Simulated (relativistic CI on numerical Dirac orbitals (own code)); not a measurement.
# Line list: Electric-dipole lines, Hs⁺

Calculated at this level of theory: Dirac-Coulomb-Breit CI, orbitals from a KLI potential per configuration, a model potential for QED, valence Slater integrals scaled by 0.85, P86 correlation energy added to each configuration (own radial code, finite nucleus).

CI space (outside the closed core [Rn] 5f14): 6d5.7s2, 6d6.7s, 6d7, 6d5.7s.7p, 6d6.7p, 6d4.7s2.7p, 6d4.7s2.6f, 6d6.7d, 6d5.7s.8s, 6d6.6f, 6d4.7s2.8s, 6d6.8s. Double excitations out of closed p, d and f shells are left out; levels of such configurations are missing from the list, as are those of other unlisted configurations, and high levels can miss mixing partners.

| λ vac (Å) | Lower | Upper | A (s⁻¹) | log gf | S velocity/length |
| --- | --- | --- | --- | --- | --- |
| 1450.4 | 6d5.7s2 6S_5/2 [1] | 6d4.7s2.7p 4F°_3/2 [192] | 8.04e+08 | 0.01 | 0.60 |
| 1488.5 | 6d5.7s2 6S_5/2 [1] | 6d4.7s2.7p 2D°_5/2 [180] | 4.67e+08 | -0.03 | 0.62 |
| 1594.4 | 6d5.7s2 6S_5/2 [1] | 6d5.7s.7p 6F°_7/2 [151] | 5.84e+07 | -0.75 | 0.62 |
| 1639.1 | 6d5.7s2 6S_5/2 [1] | 6d5.7s.7p 6D°_7/2 [139] | 4.92e+07 | -0.80 | 0.59 |
| 1673.0 | 6d6.7s 6D_9/2 [3] | 6d5.7s.7p 6D°_9/2 [199] | 3.19e+08 | 0.13 | 0.56 |
| 1727.5 | 6d6.7s 6D_9/2 [3] | 6d4.7s2.7p 6F°_11/2 [187] | 1.48e+08 | -0.10 | 0.89 |
| 1741.8 | 6d6.7s 6D_9/2 [3] | 6d5.7s.7p 6P°_7/2 [184] | 3.06e+08 | 0.05 | 0.58 |
| 1752.9 | 6d6.7s 6D_9/2 [3] | 6d5.7s.7p 6F°_9/2 [181] | 5.04e+07 | -0.63 | 0.72 |
| 1775.9 | 6d6.7s 6D_9/2 [3] | 6d5.7s.7p 4D°_7/2 [176] | 2.86e+08 | 0.03 | 0.62 |
| 1815.1 | 6d5.7s2 6S_5/2 [1] | 6d5.7s.7p 6P°_5/2 [108] | 5.61e+07 | -0.78 | 0.86 |
| 1827.1 | 6d5.7s2 4P_3/2 [4] | 6d5.7s.7p 6G°_5/2 [188] | 7.11e+07 | -0.67 | 0.59 |
| 1850.3 | 6d5.7s2 6S_5/2 [1] | 6d4.7s2.7p 4H°_7/2 [107] | 1.07e+08 | -0.36 | 0.54 |
| 1919.1 | 6d6.7s 6D_9/2 [3] | 6d5.7s.7p 6P°_7/2 [145] | 9.89e+07 | -0.36 | 0.61 |
| 1929.9 | 6d6.7s 6D_5/2 [5] | 6d4.7s2.7p 2D°_5/2 [180] | 8.61e+07 | -0.54 | 0.58 |
| 1951.3 | 6d6.7s 6D_5/2 [5] | 6d5.7s.7p 4D°_7/2 [176] | 1.25e+08 | -0.24 | 0.77 |
| 1960.6 | 6d6.7s 6D_7/2 [7] | 6d5.7s.7p 6F°_9/2 [181] | 1.45e+08 | -0.08 | 0.83 |
| 1963.0 | 6d6.7s 6D_7/2 [8] | 6d5.7s.7p 6F°_9/2 [181] | 1.19e+08 | -0.16 | 0.66 |
| 2031.9 | 6d6.7s 6D_9/2 [3] | 6d4.7s2.7p 4H°_9/2 [131] | 4.23e+07 | -0.58 | 0.75 |
| 2209.7 | 6d6.7s 6D_9/2 [3] | 6d5.7s.7p 6F°_11/2 [114] | 9.99e+07 | -0.06 | 0.72 |
| 2938.4 | 6d5.7s2 4G_11/2 [11] | 6d5.7s.7p 6G°_13/2 [102] | 2.27e+07 | -0.39 | 0.67 |

Terms are leading LS components. Brackets give the number of a level in order of energy, since labels repeat. The list gives strong lines, with weight on those to low levels, among the lowest 200 of 2134 levels, so that lines to higher ones, which can be the strongest, are missing, and without lines across small gaps between configurations, and without 69 lines that miss the measured interval by over 3.5 %, start from a term whose rates miss tabulated ones by over 60 %, have gauges far apart or, lacking measured levels, span too small a gap for the errors found; lines with a level outside our table were not tested and can miss by more. Levels whose partners in the same complex of configurations lie outside the list can be far off, and so can their lines. Rates are taken at the computed energies, electric ones in the length gauge. A velocity-to-length ratio far from 1 marks an uncertain rate.

For a near-neutral ion this model can misplace configurations by up to about 10,000 cm⁻¹ (more where the count of f electrons changes) and terms by 10 to 25 % of their spread. Rates follow the energies as ν³ (E1, M1) or ν⁵ (E2), so they and the lifetimes can be off by large factors. The fine structure of a lone outer electron comes out too small, for d and f at times inverted, and misplaced configurations move strength between like terms.

LS names give the leading component of a level, which can be under half, so a name can repeat, a term be missing and a line seem to break the LS rules.

Timing: the calculation behind this took 2 s of wall time on one thread of Intel Xeon 6975P-C (Granite Rapids). The host was shared, so the time is rough.
